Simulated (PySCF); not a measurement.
## Computed structure and properties of [La(CO)]3+

System: [La(CO)]3+ (singlet); start: template (C∞v). Method: PySCF 2.14.0, RKS PBE0, La def2-SVP with ECP46, C def2-SVP, O def2-SVP; non-relativistic Hamiltonian with scalar-relativistic core potentials where named; density fitting; no spin-orbit coupling.

Input of the relaxation:

```python
mol = gto.M(atom='''
La     0.00000     0.00000    -0.52377
C      0.00000     0.00000     1.94183
O      0.00000     0.00000     3.09183''',
    basis={'La': 'def2-SVP', 'C': 'def2-SVP', 'O': 'def2-SVP'},
    ecp={'La': 'def2-SVP'},
    charge=3, spin=0)
mf = dft.RKS(mol, xc='PBE0')
mf.grids.atom_grid = (50, 194)  # f atoms: unpruned, at least (60, 302)
mf = mf.density_fit()  # fitting sets: La def2-universal-JKFIT, C def2-universal-JKFIT, O def2-universal-JKFIT
mf.conv_tol = 1e-08; mf.max_cycle = 55
mf.kernel(dm0)  # dm0: converged density of the start geometry
# quasi-Newton relaxation in Cartesian coordinates to a largest gradient under 0.00045 Eh/bohr, steps kept in the point group
```

Run from Python with OMP_NUM_THREADS=2; the lines above give its settings. Where DIIS fails, smearing, a level shift and second-order steps follow.
It took 5 s on 2 threads of Arm Neoverse V2 (shared host), from the converged density of the start.

Course of the relaxation:

```
step  energy above end (eV)  largest force component within the symmetry (eV/Å)
   0                 0.3696                                               7.156
   1                 0.3105                                               9.212
   2                 0.0455                                               0.984
   3                 0.0138                                               0.634
   4                 0.0005                                               0.114
   5                 0.0000                                               0.008
   6                 0.0000                                               0.001
```

Relaxed geometry (C∞v):

```xyz
3

La    0.0000    0.0000   -0.6935
C     0.0000    0.0000    2.0458
O     0.0000    0.0000    3.1576
```

```json
{"contact": "La1–C2 (CO)", "Å": "2.739"}
```

On the finer grid (75, 302):

- HOMO: -27.76 eV
- LUMO: -20.45 eV
- Dipole about the centre of mass: 3.34 D
- Set of Mulliken populations of La1 outside the core potential: s 2.05, p 6.03, d 0.21, f 0.02
- D3(BJ) dispersion energy (not in the energies): -0.062 eV

```json
{"atom": "La1", "Mulliken (e)": "2.68", "Löwdin (e)": "2.52", "spin (e)": "0.00"}
{"atom": "C2", "Mulliken (e)": "0.05", "Löwdin (e)": "0.12", "spin (e)": "0.00"}
{"atom": "O3", "Mulliken (e)": "0.27", "Löwdin (e)": "0.36", "spin (e)": "0.00"}
```

On the grid (50, 194), as all that follows. Harmonic modes: a minimum; lowest 245 cm⁻¹ (negative: unstable), highest 2409 cm⁻¹, zero-point energy 0.196 eV.

Taking off one CO (charge 0, singlet; the rest: singlet) in vacuum, both parts rigid, costs 2.39 eV; the small basis without counterpoise inflates it. Parting with an electron moved from the ligand to the metal can be far cheaper, even downhill.

Rigid scan of CO along the line from its metal:

distance to C2 (Å), energy (eV) and a bar:
```
     2.44      0.339 ##############################
     2.54      0.133 ############
     2.64      0.029 ###
     2.74      0.000 
     2.84      0.023 ##
     2.94      0.083 #######
     3.14      0.265 #######################
```

One start shape was tried, so this needn't be the lowest isomer.
